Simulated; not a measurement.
System: AlH4SF, charge 0, singlet. AlH4SF (SMILES S.[F][AlH2]).
B3LYP-D3(BJ)/def2-TZVP minimum from the program:
```
Al
F 1 1.6762
H 1 1.5790 2 116.04
H 1 1.5790 3 123.45 2 155.30
S 1 2.5796 3 97.92 2 -99.71
H 5 1.3451 1 94.65 3 163.86
H 5 1.3451 6 92.87 1 94.91
```

Total energies in cc-pV(D+d)Z, 20 correlated electrons, 11 frozen orbitals. Open shells are spin-unrestricted; no spin-orbit coupling. Correlated methods leave the cores frozen. No relativity.

| method | program | energy (Eh) | minus CCSDT(Q) (mEh) |
|---|---|---|---|
| HF | unnamed code | -741.30095 | 459.84 |
| MP2 | unnamed code | -741.71109 | 49.69 |
| CCSD | unnamed code | -741.75085 | 9.93 |
| CCSD(T) | unnamed code | -741.75909 | 1.69 |
| CCSDT(Q) | unnamed code | -741.76078 | 0.00 |

Rough core times of the program's runs on a shared machine: CCSD(T) under 20 s, CCSDT(Q) 7 min.
